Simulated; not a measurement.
Problem. Cf33+, configuration [Kr] 4d10 4f14 5s2 5p3. Calculated with a radial shooting solver on a logarithmic mesh with Libxc functionals: Dirac Kohn-Sham, BLYP, spin-unpolarised, spherical densities, point nucleus; open shells fill j = l - 1/2 first. Some entries of the table are withheld. Estimate them.

| orbital | occ. | eigenvalue (eV) | <r> (bohr) |
|---|---|---|---|
| 1s1/2 | 2 | (1) | 0.01237 |
| 2s1/2 | 2 | -26943.14 | 0.05105 |
| 2p1/2 | 2 | (2) | 0.04097 |
| 2p3/2 | 4 | (3) | 0.05207 |
| 3s1/2 | 2 | -7669.171 | 0.1332 |
| 3p1/2 | 2 | -7269.426 | 0.1247 |
| 3p3/2 | 4 | -6029.120 | 0.1445 |
| 3d3/2 | 4 | -5419.064 | 0.1241 |
| 3d5/2 | 6 | -5176.974 | 0.1298 |
| 4s1/2 | 2 | -2723.549 | 0.2862 |
| 4p1/2 | 2 | -2540.280 | 0.2832 |
| 4p3/2 | 4 | -2199.844 | 0.3200 |
| 4d3/2 | 4 | -1915.223 | 0.3128 |
| 4d5/2 | 6 | -1853.283 | 0.3231 |
| 4f5/2 | 6 | (4) | (5) |
| 4f7/2 | 8 | (6) | (7) |
| 5s1/2 | 2 | -1286.669 | 0.5492 |
| 5p1/2 | 2 | -1206.902 | 0.5588 |
| 5p3/2 | 1 | -1097.739 | 0.6133 |
| 5d3/2 | 0 | -975.2262 | 0.6337 |
| 5d5/2 | 0 | -955.3133 | 0.6480 |
| 6s1/2 | 0 | -760.8026 | 0.9168 |

Solution. 
(1) 1s1/2 eigenvalue (eV): -136491.3
(2) 2p1/2 eigenvalue (eV): -26056.37
(3) 2p3/2 eigenvalue (eV): -20779.05
(4) 4f5/2 eigenvalue (eV): -1479.775
(5) 4f5/2 <r> (bohr): 0.3034
(6) 4f7/2 eigenvalue (eV): -1462.317
(7) 4f7/2 <r> (bohr): 0.3082

Cost: the run behind this took 0.17 s (wall time) on one thread (processor not recorded).
